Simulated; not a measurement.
H$_{4}$O$_{3}$SSn (SMILES [OH][Sn]([OH])([OH])[SH]), singlet, at a GFN2-xTB geometry (such geometries of metal compounds can be far from the true shape) (core potentials on Sn).

The input:
Input:
```yaml
crystal:
  periodic: [false, false, false]
  atoms:
    - {symbol: O, position_ang: [-0.55439134, 1.28434620, -1.48308623]}
    - {symbol: Sn, position_ang: [-0.19638373, 0.02521451, -0.06131316]}
    - {symbol: O, position_ang: [-1.47742495, 0.52604853, 1.31243158]}
    - {symbol: O, position_ang: [-0.62870701, -1.73038449, -0.76953895]}
    - {symbol: S, position_ang: [2.03490383, -0.06581830, 0.70853524]}
    - {symbol: H, position_ang: [-0.97801228, 2.09250389, -1.19064348]}
    - {symbol: H, position_ang: [-1.60688802, -0.11935057, 2.00769997]}
    - {symbol: H, position_ang: [-1.21723806, -1.70749921, -1.52499656]}
    - {symbol: H, position_ang: [2.34704952, -1.11336898, -0.04141653]}
basis:
  gaussian:
    orbitals: def2-SV_P_.json
hamiltonian:
  xc: pbe0
```
The basis file holds def2-SV(P) in the JSON format of the Basis Set Exchange.

### Question
Estimate the number of basis functions that PBE0/def2-SV(P) run with an electronic-structure code returns for this input.

### Answer
94

### Question
What is the computed total energy (PBE0/def2-SV(P))?

### Answer
-839.9144 Eh
